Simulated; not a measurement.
Correlation energies of `Cl[Si](Cl)(c1ccccc1)c1ccccc1` by basis set

```xyz
25

Cl    1.849    2.733   -0.104
Si    1.139    0.914   -0.744
Cl    2.164    0.430   -2.458
C    -0.670    1.051   -1.123
C    -1.250    0.293   -2.140
C    -2.616    0.341   -2.367
C    -3.422    1.148   -1.577
C    -2.860    1.908   -0.562
C    -1.493    1.859   -0.337
C     1.501   -0.356    0.555
C     2.800   -0.555    1.027
C     3.060   -1.512    1.992
C     2.024   -2.285    2.500
C     0.730   -2.098    2.042
C     0.470   -1.139    1.074
H    -0.626   -0.334   -2.769
H    -3.053   -0.249   -3.164
H    -4.491    1.188   -1.756
H    -3.486    2.544    0.052
H    -1.062    2.464    0.454
H     3.615    0.045    0.637
H     4.073   -1.658    2.351
H     2.229   -3.034    3.257
H    -0.080   -2.700    2.438
H    -0.546   -0.997    0.720
```

Charge 0, multiplicity 1. The structure was optimised at the PBE0-D4/def2-TZVP level. It is one conformer, not always the lowest. Frozen core, restricted reference. CBS rows extrapolate triple and quadruple zeta; past MP2 they add the triple-zeta difference.

```json
{"basis": "def2-SVP", "HF (Eh)": "-1667.59216", "MP2 corr.": "-1.90231", "CCSD corr.": "-1.99114", "(T)": "-0.08478", "CCSD(T) total": "-1669.66808"}
{"basis": "def2-TZVPP", "HF (Eh)": "-1668.50977", "MP2 corr.": "-2.37109", "CCSD corr.": "-2.43448", "(T)": "-0.13166", "CCSD(T) total": "-1671.07591"}
{"basis": "def2-QZVPP", "HF (Eh)": "-1668.56230", "MP2 corr.": "-2.53837", "CCSD corr.": "–", "(T)": "–", "CCSD(T) total": "–"}
{"basis": "CBS(def2)", "HF (Eh)": "-1668.56953", "MP2 corr.": "-2.66228", "CCSD corr.": "-2.72567", "(T)": "as TZ", "CCSD(T) total": "-1671.42686"}
```

Wall times of runs on this molecule (25 atoms): PBE0-D4/def2-SVP single point, 2.2 s; PBE0-D4/def2-TZVPP single point, 2.7 s; PBE0-D4/def2-QZVPP single point, 4.9 s; MP2/def2-QZVPP single point, 9 s; PBE0-D4/def2-TZVP relaxation, 25 s; CCSD(T)/def2-TZVPP single point, 1.7 min. They ran on one NVIDIA H100 GPU, with 11 threads of AMD EPYC 7R13. The hosts were shared, and the program was a development build.
